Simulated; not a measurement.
Ideal-gas functions of CH$_{3}$Cl$_{2}$OV (`[CH3][V](=[O])([Cl])[Cl]`) at 600 K and 1 bar, from a frequency run at PBE0-D4/def2-TZVP.

Molar mass 152.88 g/mol, point group Cs (symmetry number 1), electronic degeneracy 1, moments of inertia 179.199, 298.487, 354.608 u Å². Harmonic wavenumbers (cm⁻¹, unscaled): 117, 153, 163, 165, 246, 256, 430, 501, 572, 585, 682, 1144, 1167, 1398, 1405, 3044, 3159, 3163.

Use S(trans) = R[1.5 ln M + 2.5 ln T − 1.1517]; rotational temperatures θ = 24.2544 K / I; S(rot) = R[ln(√π/σ · √(T³/θAθBθC)) + 1.5]; for each mode x = 1.438777 ν̃/T, S = R[x/(eˣ − 1) − ln(1 − e⁻ˣ)] and H = RT x/(eˣ − 1); 1 cm⁻¹ = 0.0119627 kJ/mol; R = 8.31446 J/(mol·K).

**Question.** By hand: the entropy, in J/(mol·K).

**Answer.** Translation 186.1. Rotation: θ = 0.1353, 0.0813, 0.0684 K, giving 126.9. Vibration, mode by mode: 18.91, 16.70, 16.18, 16.08, 12.82, 12.50, 8.42, 7.27, 6.31, 6.15, 5.09, 2.12, 2.03, 1.31, 1.29, 0.05, 0.04, 0.04, in all 133.3. Electronic 0.0. Sum 446.3 J/(mol·K).

**Question.** By hand: H − E and G − E in kJ/mol, counted from the electronic energy.

**Answer.** Zero-point energy ½ × 18350 × 0.0119627 = 109.8; thermal vibration 39.0; translation, rotation and pV give 4 RT = 20.0. H − E = 168.8 kJ/mol, and G − E = 168.8 − 600 × 446.3/1000 = -99.0 kJ/mol.

Vibration gives 30 % of the entropy, 18.9 J/(mol·K) of it from the mode under 150 cm⁻¹: soft modes count most, and the harmonic formula is weakest for them.

Wall times of runs on this molecule (8 atoms): PBE0-D4/def2-TZVP relaxation, 20 s; PBE0-D4/def2-TZVP vibrational analysis, 2.1 min. They ran on 4 threads (processor not recorded). The program was a development build.
